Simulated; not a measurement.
Values are calculated unless marked as measured or tabulated.
Er7+, 61 electrons, occupied as [Kr] 4d10 4f10 5s2 5p3 (the NIST ground configuration). Code: a radial shooting solver on a logarithmic mesh with Libxc functionals. Model: Dirac Kohn-Sham, PBE, spin-unpolarised, spherical densities, point nucleus; open shells fill j = l - 1/2 first.

Spin-orbit splittings of the eigenvalues, e(l+1/2) - e(l-1/2), with zeta = 2 splitting/(2l+1) and mean radii in bohr:

\begin{tabular}{lrrrrr}
shell & occ. & splitting (eV) & zeta (eV) & <r> j=l-1/2 & <r> j=l+1/2 \\ \hline
2p & 6 & 917.0 & 611.3 & 0.07147 & 0.07875 \\
3p & 6 & 192.6 & 128.4 & 0.2146 & 0.2283 \\
3d & 10 & 42.08 & 16.83 & 0.2012 & 0.2055 \\
4p & 6 & 43.60 & 29.06 & 0.5158 & 0.5466 \\
4d & 10 & 7.988 & 3.195 & 0.5727 & 0.5834 \\
4f & 10 & 1.275 & 0.3642 & 0.6967 & 0.7044 \\
5p & 3 & 7.504 & 5.003 & 1.253 & 1.321 \\
\end{tabular}

The run behind this took 0.22 s (wall time) on one thread (processor not recorded).
